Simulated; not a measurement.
Reactions of AlH₈NSSi₂ (`N[SiH2][AlH][S][SiH3]`).

Program: an electronic-structure code. Geometries: PBE0-D4/def2-TZVP. ΔE: electronic, gas phase. CBS: MP2 limit from def2 TZ/QZ plus the TZ coupled-cluster correction, frozen cores. This one scheme is used for every species. DFT in def2-TZVPP. One conformer a species, not always the lowest. Close contacts that the SMILES don't draw, and that count in the energies: H···Al 2.00 Å in `N[SiH2][AlH][S][SiH3]`.

```csv
reaction,PBE-D4 (kcal/mol)
`N[SiH2][AlH][S][SiH3]` + `O=CO` → `N[SiH2]OC=O` + `[AlH2][S][SiH3]`,-16.2
`N[SiH2][AlH][S][SiH3]` + SiH₄ → `[SiH3][AlH][S][SiH3]` + `N[SiH3]`,0.0
`N[SiH2][AlH][S][SiH3]` + `CCO` → `CCO[SiH2]N` + `[AlH2][S][SiH3]`,-19.6
`N[SiH2][AlH][S][SiH3]` + `[SiH3]S` → `N[SiH2]S[SiH3]` + `[AlH2][S][SiH3]`,-13.5
`N[SiH2][AlH][S][SiH3]` + `C[SiH2]O` → `C[SiH2]O[SiH2]N` + `[AlH2][S][SiH3]`,-23.4
`N[SiH2][AlH][S][SiH3]` + `N[SiH](N)F` → `N[SiH2]N[SiH](N)F` + `[AlH2][S][SiH3]`,-11.9
`N[SiH2][AlH][S][SiH3]` + H₂ → `[SiH3][AlH][S][SiH3]` + NH₃,3.9
`N[SiH2][AlH][S][SiH3]` + CH₃OH → `CO[SiH2]N` + `[AlH2][S][SiH3]`,-19.5
```

**Question.** Give the CCSD(T)/CBS values in the same order. (An estimate is asked.)

**Answer.** The calculation gave: -24.6, -2.1, -27.2, -18.2, -31.6, -18.1, 2.8, -26.9 kcal/mol.

Largest T1 diagnostic: 0.016, for `O=CO`.

Wall-clock times of runs on species here: PBE0-D4/def2-TZVP vibrational analysis (12 runs), 0.15 s to 2.1 min each. They ran on 2 to 4 threads of various AMD EPYC, Arm Neoverse and Intel Xeon processors (where recorded). Some shared hosts; development build.
